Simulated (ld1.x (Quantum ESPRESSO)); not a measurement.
How hard is this Po RRKJ potential?

- Element: polonium (Po)
- Generator: ld1.x (Quantum ESPRESSO) 7.5
- Type: norm-conserving RRKJ (Kleinman–Bylander form)
- Functional: BP86
- Relativity: fully relativistic
- Frozen core: [Xe] 4f14
- Valence charge: 16
- Reference configuration: 5d10 6s2 6p2.5 (charge +1.5)
- Partial waves: 6s (bound): rc 1.65 bohr; 5d (bound): rc 1.35 bohr; 6p (bound): rc 1.90 bohr
- Local potential: the p channel
- Core correction: Bessel-smoothed model core inside 0.95 bohr
- rho0: 0.005

Open shells are filled in proportion to 2j + 1 (rel_dist='average').

The pseudo-atom Hamiltonian at the reference potential is diagonalised in spherical Bessel functions j_l(qr) that vanish at 20 bohr, with q² up to the cutoff. All-electron valence levels (Ry): 6s -2.1650, 5d3/2 -3.5647, 5d5/2 -3.3106, 6p1/2 -1.4223, 6p3/2 -1.2002.

Question: How do the lowest levels (Ry) of each channel move with the cutoff, and are there ghosts?

Answer:

```
cutoff (Ry)     s #1     s #2  d3/2 #1  d5/2 #1  p1/2 #1  p1/2 #2  p3/2 #1  p3/2 #2     f #1  Σ f·Δε (mRy)
          8  -2.1175  -0.6295  -0.9002  -0.9261  -1.2370  -0.3709  -1.2370  -0.3709  -0.1841       25111.9
         15  -2.1495  -0.7730  -1.4918  -1.5491  -1.2466  -0.3724  -1.2466  -0.3724  -0.1842       18919.5
         30  -2.1627  -0.8820  -3.2227  -3.0703  -1.2561  -0.3743  -1.2561  -0.3743  -0.1842        2818.3
         45  -2.1649  -0.8938  -3.5465  -3.2978  -1.2568  -0.3744  -1.2568  -0.3744  -0.1842         152.0
         60  -2.1650  -0.8945  -3.5605  -3.3033  -1.2572  -0.3745  -1.2572  -0.3745  -0.1842          62.1
         90  -2.1650  -0.8946  -3.5640  -3.3097  -1.2573  -0.3745  -1.2573  -0.3745  -0.1842           8.8
        140  -2.1650  -0.8948  -3.5647  -3.3106  -1.2574  -0.3745  -1.2574  -0.3745  -0.1842           1.1
        200  -2.1651  -0.8948  -3.5648  -3.3106  -1.2574  -0.3745  -1.2574  -0.3745  -0.1842           0.2
        400  -2.1651  -0.8948  -3.5648  -3.3107  -1.2574  -0.3745  -1.2574  -0.3745  -0.1842           0.0
```

Result: no extra level below or beside the all-electron valence levels (s, d3/2, d5/2, p1/2, p3/2, f tested); 10 mRy is reached at 90 Ry and 1 mRy at 160 Ry.

The potential misses its own reference levels by up to 2.2 eV, so it is not fit for use. Its largest configuration-test error is -827 meV.

The calculation behind this took 1.7 s (wall time) on one thread (processor not recorded).
